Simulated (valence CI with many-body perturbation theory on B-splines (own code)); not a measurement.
# Level structure of Lr⁹⁶⁺

Computed by valence CI with perturbative core correlation (CI+MBPT): five valence electrons over a frozen Dirac-Fock core [He], a basis of 11 s, 11 p, 10 d, 8 f, 5 g, 2 h functions for each j, with the one-electron correlation potential Σ1, the two-electron term Σ2, the three-electron term Σ3, Breit, model QED; selected CI, second order for the rest, scaled by the run's own slope (own B-spline code, finite nucleus).

The last digits are not significant, and no measured levels were compared; by estimate large intervals hold to a few tenths of a per cent, small ones and those within an open d or f shell to about a per cent. Among the levels kept, up to 7000 cm⁻¹ of a level comes from second order outside the variational space, and about a tenth of that is noise between levels of different J, which matters for small intervals.

Levels 91 to 112 of 112, with energies above the lowest level, (2s^2 2p1/2^2 2p3/2) J=3/2. "Leading %" is the weight of the configuration and term that name the level; weights of strongly mixed levels are sums over their largest components and can fall short. In the jj column 3d3/2^4 stands for four electrons in 3d with j = 3/2. Lifetimes count E1, E2, E3, M1 and M2 decay at the calculated energies, and are blank where another channel may lead or the interval is too uncertain; long ones can be off by a factor of two.

```tsv
No.	Configuration	Term	J	E (Ry)	Leading %	Lifetime	Leading jj	Second component
91	2s²2p²5d	²D	3/2	2099.7	44	1.88 fs	2s^2 2p1/2^2 5d3/2 (100 %)	31 % 2s²2p²5d ⁴F
92	2s²2p²5d	²D	5/2	2107.2	38	731 as	2s^2 2p1/2^2 5d5/2 (100 %)	17 % 2s²2p²5d ⁴D
93	2s²2p²5f	²F°	5/2	2108.1	43	1.42 fs	2s^2 2p1/2^2 5f5/2 (100 %)	29 % 2s²2p²5f ⁴G°
94	2s²2p²5f	²F°	7/2	2111.4	38	1.47 fs	2s^2 2p1/2^2 5f7/2 (100 %)	17 % 2s²2p²5f ²G°
95	2s²2p²5g	²G	7/2	2111.5	42	2.52 fs	2s^2 2p1/2^2 5g7/2 (100 %)	27 % 2s²2p²5g ⁴H
96	2s²2p²5g	²G	9/2	2113.4	39	2.59 fs	2s^2 2p1/2^2 5g9/2 (100 %)	17 % 2s²2p²5g ⁴F
97	2s²2p²6s	⁴P	1/2	2200.2	45	2.84 fs	2s^2 2p1/2^2 6s (100 %)	33 % 2s²2p²6s ²S
98	2s²2p²6p	²P°	1/2	2201.6	48	3.54 fs	2s^2 2p1/2^2 6p1/2 (100 %)	37 % 2s²2p²6p ⁴D°
99	2s²2p²6p	²P°	3/2	2219.7	37	8.83 fs	2s^2 2p1/2^2 6p3/2 (100 %)	19 % 2s²2p²6p ⁴D°
100	2s²2p²6d	²D	3/2	2220.7	44	2.91 fs	2s^2 2p1/2^2 6d3/2 (100 %)	31 % 2s²2p²6d ⁴F
101	2s²2p²6d	²D	5/2	2225.1	38	1.26 fs	2s^2 2p1/2^2 6d5/2 (100 %)	17 % 2s²2p²6d ⁴D
102	2s²2p²6f	²F°	5/2	2225.5	43	2.43 fs	2s^2 2p1/2^2 6f5/2 (100 %)	29 % 2s²2p²6f ⁴G°
103	2s²2p²6f	²F°	7/2	2227.5	38	2.51 fs	2s^2 2p1/2^2 6f7/2 (100 %)	17 % 2s²2p²6f ²G°
104	2s²2p²6g	²G	7/2	2227.5	42	4.29 fs	2s^2 2p1/2^2 6g7/2 (100 %)	27 % 2s²2p²6g ⁴H
105	2s²2p²6g	²G	9/2	2228.6	39	4.41 fs	2s^2 2p1/2^2 6g9/2 (100 %)	17 % 2s²2p²6g ⁴F
106	2s²2p²6h	²H°	9/2	2228.6	42	6.65 fs	2s^2 2p1/2^2 6h9/2 (100 %)	26 % 2s²2p²6h ⁴I°
107	2s²2p²6h	²H°	11/2	2229.4	39	6.75 fs	2s^2 2p1/2^2 6h11/2 (100 %)	18 % 2s²2p²6h ⁴G°
108	2s²2p²3s	⁴P	5/2	2264.2	66	1.89 fs	2s^2 2p3/2^2 3s (99 %)	34 % 2s²2p²3s ²D
109	2s²2p²3s	²P	3/2	2265.5	55	591 as	2s^2 2p3/2^2 3s (99 %)	33 % 2s²2p²3s ²D
110	2s²2p²3s	²S	1/2	2272.4	66	1.00 fs	2s^2 2p3/2^2 3s (99 %)	22 % 2s²2p²3s ⁴P
111	2s²2p²3p	²D°	5/2	2279.5	37	27.5 fs	2s^2 2p3/2^2 3p1/2 (98 %)	26 % 2s²2p²3p ²F°
112	2s²2p²3p	⁴P°	3/2	2279.6	28	26.9 fs	2s^2 2p3/2^2 3p1/2 (98 %)	18 % 2s²2p²3p ⁴S°
```

Timing: the calculation behind this took 1.9 min of wall time on one thread of Arm Neoverse V1. The host was shared with other jobs, which can slow a run.
